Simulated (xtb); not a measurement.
C2H8Si, charge -2, singlet, geometry from GFN2-xTB of the parent state (a state made from the parent by changing its charge); GFN2-xTB run with xtb.

The xtb input:
```
$ xtb mol.xyz --gfn 2 --chrg -2 --uhf 0 --json

# file mol.xyz
11

Si     0.03650868    -0.43358551    -0.36506908
C      1.53191656     0.70441567     0.02861087
C     -1.59065987    -0.00589436     0.55995963
H      0.46724025    -1.52735877     0.70404817
H     -0.37186778     0.39533234    -1.65687226
H      1.34621183     1.75174186    -0.21270753
H      2.39066139     0.39036855    -0.56581887
H      1.83806322     0.66049289     1.07444571
H     -2.37613896    -0.69396234     0.24531692
H     -1.94958563     1.00202826     0.34811715
H     -1.50324592    -0.09957350     1.64301481
```

Problem. Predict the main parts of the log of this xtb run.

Solution. 
```
   ID    Z sym.   atoms
    1   14 Si     1
    2    6 C      2, 3
    3    1 H      4-11

           -------------------------------------------------
          |                Calculation Setup                |
           -------------------------------------------------

           -------------------------------------------------
          |                 G F N 2 - x T B                 |
           -------------------------------------------------

          ...................................................
          :                      SETUP                      :
          :.................................................:
          :  # basis functions                  26          :
          :  # atomic orbitals                  25          :
          :  # shells                           15          :
          :  # electrons                        22          :
          :  max. iterations                   250          :
          :  Hamiltonian                  GFN2-xTB          :
          :  restarted?                      false          :
          :  GBSA solvation                  false          :
          :  PC potential                    false          :
          :  electronic temp.          300.0000000     K    :
          :  accuracy                    1.0000000          :
          :  -> integral cutoff          0.2500000E+02      :
          :  -> integral neglect         0.1000000E-07      :
          :  -> SCF convergence          0.1000000E-05 Eh   :
          :  -> wf. convergence          0.1000000E-03 e    :
          :  Broyden damping             0.4000000          :
          :  net charge                         -2          :
          :  unpaired electrons                  0          :
          ...................................................

 iter      E             dE          RMSdq      gap      omega  full diag
   1    -10.0112355 -0.100112E+02  0.106E+01    3.42       0.0  T
   2    -10.1773211 -0.166086E+00  0.966E+00    3.00       1.0  T
   3    -10.1881760 -0.108549E-01  0.700E+00    3.05       1.0  T
   4    -10.1887094 -0.533409E-03  0.253E+00    3.16       1.0  T
   5    -10.1925958 -0.388641E-02  0.703E-01    3.28       1.0  T
   6    -10.1929636 -0.367784E-03  0.255E-01    3.36       1.0  T
   7    -10.1929436  0.200251E-04  0.244E-01    3.33       1.0  T
   8    -10.1929866 -0.430157E-04  0.308E-02    3.36       1.0  T
   9    -10.1929872 -0.610826E-06  0.345E-02    3.35       1.0  T
  10    -10.1929877 -0.505738E-06  0.353E-03    3.36       8.5  T
  11    -10.1929877 -0.489331E-08  0.127E-03    3.36      23.7  T
  12    -10.1929877 -0.309334E-08  0.579E-04    3.36      52.0  T
  13    -10.1929877 -0.222379E-09  0.877E-05    3.36     343.8  T

   *** convergence criteria satisfied after 13 iterations ***

         :::::::::::::::::::::::::::::::::::::::::::::::::::::
         ::                     SUMMARY                     ::
         :::::::::::::::::::::::::::::::::::::::::::::::::::::
         :: total energy             -10.064716823331 Eh    ::
         :: gradient norm              0.077615976013 Eh/a0 ::
         :: HOMO-LUMO gap              3.355108823284 eV    ::
         ::.................................................::
         :: SCC energy               -10.192983755463 Eh    ::
         :: -> isotropic ES            0.403574626127 Eh    ::
         :: -> anisotropic ES          0.013165126687 Eh    ::
         :: -> anisotropic XC         -0.023966382173 Eh    ::
         :: -> dispersion             -0.012738697795 Eh    ::
         :: repulsion energy           0.128266932132 Eh    ::
         :: add. restraining           0.000000000000 Eh    ::
         :: total charge              -2.000000000000 e     ::
         :::::::::::::::::::::::::::::::::::::::::::::::::::::

           -------------------------------------------------
          |                Property Printout                |
           -------------------------------------------------

    * Orbital Energies and Occupations

         #    Occupation            Energy/Eh            Energy/eV
      -------------------------------------------------------------
         1        2.0000           -0.2249913              -6.1223
         2        2.0000           -0.2072005              -5.6382
         3        2.0000           -0.1446945              -3.9373
         4        2.0000           -0.1077695              -2.9326
         5        2.0000           -0.1014882              -2.7616
         6        2.0000           -0.1011559              -2.7526
         7        2.0000           -0.0996202              -2.7108
         8        2.0000            0.0199072               0.5417
         9        2.0000            0.0284157               0.7732
        10        2.0000            0.0507800               1.3818
        11        2.0000            0.2080044               5.6601 (HOMO)
        12                          0.3313024               9.0152 (LUMO)
        13                          0.4100870              11.1590
        14                          0.4321508              11.7594
        15                          0.4795586              13.0495
        16                          0.5043321              13.7236
        17                          0.5434190              14.7872
        18                          0.5499310              14.9644
        19                          0.5733908              15.6028
        20                          0.6066803              16.5086
        21                          0.6120634              16.6551
        22                          0.6189063              16.8413
       ...                                ...                  ...
        25                          1.4287417              38.8780
      -------------------------------------------------------------
                  HL-Gap            0.1232980 Eh            3.3551 eV
             Fermi-level            0.2696534 Eh            7.3376 eV

     #   Z          covCN         q      C6AA      α(0)
     1  14 Si       3.441    -0.110   121.389    21.506
     2   6 C        3.645    -0.072    22.238     6.778
     3   6 C        3.645    -0.072    22.238     6.778
     4   1 H        0.849    -0.411    55.828    11.710
     5   1 H        0.849    -0.410    55.493    11.674
     6   1 H        0.924    -0.146     7.477     4.276
     7   1 H        0.924    -0.171     8.833     4.648
     8   1 H        0.924    -0.146     7.491     4.280
     9   1 H        0.924    -0.171     8.833     4.648
    10   1 H        0.924    -0.146     7.477     4.276
    11   1 H        0.924    -0.146     7.491     4.280

 Mol. C6AA /au·bohr⁶  :       2701.719869
 Mol. C8AA /au·bohr⁸  :      63790.955639
 Mol. α(0) /au        :         84.852678

Wiberg/Mayer (AO) data.
largest (>0.10) Wiberg bond orders for each atom

 ---------------------------------------------------------------------------
     #   Z sym  total        # sym  WBO       # sym  WBO       # sym  WBO
 ---------------------------------------------------------------------------
     1  14 Si   2.647 --     5 H    0.765     4 H    0.765     2 C    0.651
                             3 C    0.651
     2   6 C    3.758 --     7 H    1.013     8 H    1.004     6 H    1.004
                             1 Si   0.651
     3   6 C    3.758 --     9 H    1.013    11 H    1.004    10 H    1.004
                             1 Si   0.651
     4   1 H    0.831 --     1 Si   0.765
     5   1 H    0.832 --     1 Si   0.765
     6   1 H    0.979 --     2 C    1.004
     7   1 H    0.971 --     2 C    1.013
     8   1 H    0.979 --     2 C    1.004
     9   1 H    0.971 --     3 C    1.013
    10   1 H    0.979 --     3 C    1.004
    11   1 H    0.979 --     3 C    1.004
 ---------------------------------------------------------------------------

Topologies differ in total number of bonds
Writing topology from bond orders to xtbtopo.mol

molecular dipole:
                 x           y           z       tot (Debye)
 q only:       -0.005       0.059       0.050
   full:       -0.157       1.863       1.566       6.198
molecular quadrupole (traceless):
                xx          xy          yy          xz          yz          zz
 q only:       -7.662      -2.260       4.294       1.167       3.654       3.368
  q+dip:       -3.598      -1.319       1.667       1.040      -0.078       1.931
   full:        0.413       0.106      -0.272      -0.024      -0.331      -0.141

           -------------------------------------------------
          | TOTAL ENERGY              -10.064716823331 Eh   |
          | GRADIENT NORM               0.077615976013 Eh/α |
          | HOMO-LUMO GAP               3.355108823284 eV   |
           -------------------------------------------------

normal termination of xtb
```
